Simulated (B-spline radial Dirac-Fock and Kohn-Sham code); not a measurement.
X-ray scattering factor of Bk

System: neutral berkelium in the configuration [Rn] 5f10 7s1 (not the ground configuration).

Input of the calculation (task.json; shells as n, l, electrons):

```json
{"items": [{
  "Z": 97,
  "q": 0,
  "cfg": [[1, 0, 2], [2, 0, 2], [2, 1, 6], [3, 0, 2], [3, 1, 6], [3, 2, 10], [4, 0, 2], [4, 1, 6], [4, 2, 10], [4, 3, 14], [5, 0, 2], [5, 1, 6], [5, 2, 10], [5, 3, 10], [6, 0, 2], [6, 1, 6], [7, 0, 1]],
  "A": 247,
  "rrms": 5.8153,
  "do": ["scatter"],
  "s": [0.0, 0.08, 0.1, 0.12, 0.14, 0.18, 0.22, 0.27, 0.33, 0.4, 0.49, 0.61, 0.74, 0.91, 1.12, 1.38, 1.69, 2.08, 2.55, 3.13, 3.85, 4.72, 5.8],
  "pz": [0, 0.1, 0.2, 0.3, 0.4, 0.5, 0.6, 0.8, 1.0, 1.2, 1.4, 1.6, 1.8, 2.0, 2.5, 3.0, 4.0, 5.0, 7.0, 10.0, 15.0, 20.0, 30.0, 40.0, 60.0, 100.0],
  "hv_scatter": [1000, 5000, 10000, 17479.3, 20000, 50000, 100000, 1000000]
}]}
```

Command: `python xray_run.py task.json out`

Method: configuration-average Dirac-Fock orbitals. Computed with a B-spline atomic structure program. f₀ is the Fourier transform of the spherical electron density, S the Waller-Hartree incoherent function, and s = sin θ/λ. The electron scattering factor follows from the Mott-Bethe formula f_e = 0.023934 Å⁻¹·(Z − f₀)/s².

```
s (Å⁻¹)      f₀       S  f_e (Å)
      0  97.000   0.000        –
   0.08  93.513   4.008   13.042
    0.1  91.942   5.462   12.107
   0.12  90.234   6.928   11.245
   0.14  88.424   8.373   10.472
   0.18  84.600  11.094    9.160
   0.22  80.667  13.546    8.077
   0.27  75.852  16.361    6.943
   0.33  70.495  19.559    5.825
    0.4  64.982  23.072    4.789
   0.49  58.979  27.179    3.790
   0.61  52.426  32.091    2.867
   0.74  46.653  36.884    2.201
   0.91  40.591  42.452    1.630
   1.12  34.720  48.395    1.188
   1.38  28.944  54.211    0.855
   1.69  23.436  59.374    0.616
   2.08  18.461  64.601    0.434
   2.55  14.962  69.979    0.302
   3.13  12.557  75.359    0.206
   3.85  10.197  80.082    0.140
   4.72   7.723  83.851    0.096
    5.8   5.801  87.046    0.065
```

f₀ starts at the number of electrons, 97, and has fallen to half at s ≈ 0.70 Å⁻¹. The sum of ⟨r²⟩ over the electrons is 88.94 bohr². It fixes the forward electron scattering factor, f_e(0) = (a₀/3)Σ⟨r²⟩ = 15.688 Å.
